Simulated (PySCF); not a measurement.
(E)-1,1-difluorobut-2-ene (C4H6F2), SMILES C(/C)=C\C(F)F. Heavy atoms are numbered as in [CH3:1]/[CH:2]=[CH:3]/[CH:4]([F:5])[F:6]. Hydrogens are named by the atom that carries them.

Coordinates come from a B3LYP-D3(BJ)/def2-SVP optimisation. The values are those of a single conformer.

Method: PBE/def2-TZVP in PySCF.

ESP charges are fitted to the potential on shells at 1.4 to 2.0 van der Waals radii. Atomic charges (e), one atom of each kind:

| atom | IAO | ESP fit | meta-Löwdin | Mulliken | Löwdin |
|---|---|---|---|---|---|
| C1 (CH3) | -0.43 | -0.54 | -0.35 | -0.33 | -0.30 |
| C2 (CH) | (withheld) | 0.17 | -0.08 | -0.09 | -0.17 |
| C3 (CH) | -0.21 | -0.38 | -0.18 | -0.19 | -0.18 |
| C4 (CH) | 0.42 | 0.27 | 0.42 | 0.26 | -0.49 |
| F5 | (withheld) | -0.18 | -0.28 | -0.17 | 0.17 |
| H on C1 | (withheld) | 0.17 | 0.13 | 0.13 | 0.14 |
| H on C2 | (withheld) | 0.09 | 0.13 | 0.12 | 0.15 |
| H on C3 | 0.15 | 0.19 | 0.12 | 0.11 | 0.15 |
| H on C4 | 0.14 | 0.09 | 0.11 | 0.06 | 0.12 |

Question: What belongs in the gaps? (The exact figures need the calculation; the answer reports its results.)

Answer: 
- C2 (CH), IAO: -0.11
- F5, IAO: -0.29
- H on C1, IAO: 0.16
- H on C2, IAO: 0.16

Question: Give the Mayer and Wiberg (Löwdin basis) orders of the bonds. (Estimate from the structure and the level; the computed values follow.)

Answer: 
```
bond   Mayer  Wiberg
-----  -----  ------
C1–C2   0.99    1.32
C2–C3   1.90    2.02
C3–C4   1.03    1.22
C4–F5   1.11    1.73
C4–F6   1.10    1.72
```
